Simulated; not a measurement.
The numbers below are computed, except where a source is named.
Valence configurations of Pu II (all share [Rn]). Level of theory: scalar-relativistic Kohn-Sham, PBEsol, spin-polarised, spherical densities, finite nucleus; open shells are filled with parallel spins first (spin-orbit coupling, left out, can overturn this in heavy ions); Fermi nuclear charge, rms radius 5.8948 fm (a radial shooting solver on a logarithmic mesh with Libxc functionals). Order these by energy: 5f6 7s1; 5f5.5 7s1 7p0.5; 5f5.5 7s0.5 7p1; 5f5 7s2; 5f4 6d2 7s1; 5f5 7s1 7p1; 5f7; 5f5 6d1 7s1; 5f6 7p1; 5f5.5 7s1.5.

Answer. From the lowest, in eV above it: 5f6 7s1 0.000; 5f5.5 7s1.5 0.915; 5f7 1.424; 5f5.5 7s1 7p0.5 2.472; 5f5 7s2 2.489; 5f5 6d1 7s1 2.861; 5f6 7p1 4.061; 5f5.5 7s0.5 7p1 4.658; 5f5 7s1 7p1 6.039; 5f4 6d2 7s1 7.921. NIST lists [Rn] 5f6 7s1 as the ground configuration; this level of theory agrees among the configurations tried. The energies are those of spherical high-spin densities, not of single terms.

Cost: 10 timed runs behind this needed 0.28 to 0.29 s of wall time each (median 0.28 s), on one thread (processor not recorded).
